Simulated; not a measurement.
Cartesian coordinates in Å:
```
B -1.617 -0.880 0.560
C -0.689 0.327 0.314
C -0.646 1.274 1.267
C 0.138 0.431 -0.933
Si 1.694 -0.620 -0.775
H -2.230 -0.946 1.585
H -1.748 -1.742 -0.262
H -0.041 2.174 1.173
H -1.227 1.169 2.177
H -0.419 0.068 -1.801
H 0.441 1.463 -1.140
H 2.565 -0.061 0.294
H 2.453 -0.645 -2.055
H 1.326 -2.013 -0.404
```

The species carries charge 0 and has multiplicity 1.

(1) List the B3LYP/def2-TZVPP orbital energies in eV. (Estimate.)

Answers

(1) The program gave: Occupied: -1798.81, -277.33, -276.94, -276.81, -183.50, -143.37, -98.68, -98.67, -98.67, -21.88, -19.03, -15.74, -14.40, -13.56, -12.34, -11.85, -10.84, -9.83, -9.41, -9.29, -9.03, -8.87, -7.42. Lowest empty: -2.25, 0.37, 0.53, 1.25, 1.26, 1.62, 1.86, 2.16.

B3LYP here is the variant with VWN-RPA as its local correlation; programs differ in this.
